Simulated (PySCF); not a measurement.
PySCF input for C3H8BFO, SMILES COB(C)CF, C-PCM-M06-2X/def2-SVP. Coordinates come from a PBE0-D3(BJ)/def2-SVP optimisation. The geometry has at least one imaginary mode, so it is a saddle point at that level. This is a generated structure with no PubChem entry under its InChIKey; it may be hypothetical. One conformer was computed; it need not be the lowest.

```python
import numpy as np
from pyscf import gto, scf, dft
from pyscf.solvent import pcm

mol = gto.M(
    atom='''
    C     2.45089185    0.25211648    0.12912478
    O     1.24139523   -0.41993488    0.35481653
    B     0.01931583    0.03207678   -0.01505307
    C    -0.23944662    1.39258909   -0.76162163
    C    -1.16077018   -0.95318292    0.37454075
    F    -2.40606180   -0.48430531    0.00534874
    H     2.31369317    1.20058668   -0.41321229
    H     3.12342337   -0.39419403   -0.45618547
    H     2.93709922    0.46528676    1.09403605
    H     0.27546105    1.41963791   -1.73734426
    H    -1.31324538    1.54141813   -0.93706092
    H     0.13983754    2.25247948   -0.18374543
    H    -0.99710264   -1.94148793   -0.09651320
    H    -1.15640131   -1.13501989    1.46635637
    ''',
    basis='def2-SVP',
    charge=0,
    spin=0,
    max_memory=1600,
    verbose=3,
)
mf = dft.RKS(mol, xc='m06-2x').density_fit(auxbasis='def2-universal-jkfit')
mf.grids.level = 4
mf.conv_tol = 1e-9
mf.max_cycle = 100
mf.kernel()
res = {}
for name, eps in {'water': 78.355, 'ethylethanoate': 5.9867, '1-octanol': 9.8629}.items():
    s = mf.PCM()
    s.with_solvent.method, s.with_solvent.eps, s.with_solvent.lebedev_order = 'C-PCM', eps, 29
    s.kernel(mf.make_rdm1())
    res[name] = (s.e_tot, eps, s.dip_moment(), s.mo_energy, s.converged)
    print(f'{name}: electrostatic solvation free energy {(s.e_tot - mf.e_tot) * 627.509474:.3f} kcal/mol')
```

Log of the run:

```
converged SCF energy = -318.711323155754

WARN: PCM is an experimental feature. It is still in testing.
Features and APIs may be changed in the future.

converged SCF energy = -318.717374753402
Dipole moment(X, Y, Z, Debye):  3.27288,  0.78025, -0.08735
water: electrostatic solvation free energy -3.797 kcal/mol

WARN: PCM is an experimental feature. It is still in testing.
Features and APIs may be changed in the future.

converged SCF energy = -318.716338018249
Dipole moment(X, Y, Z, Debye):  3.17924,  0.75509, -0.08283
ethylethanoate: electrostatic solvation free energy -3.147 kcal/mol

WARN: PCM is an experimental feature. It is still in testing.
Features and APIs may be changed in the future.

converged SCF energy = -318.716774378419
Dipole moment(X, Y, Z, Debye):  3.21834,  0.76555, -0.08469
1-octanol: electrostatic solvation free energy -3.421 kcal/mol
```

The calculation finished and met its thresholds.

Cost: very roughly 2.9 core-minutes.
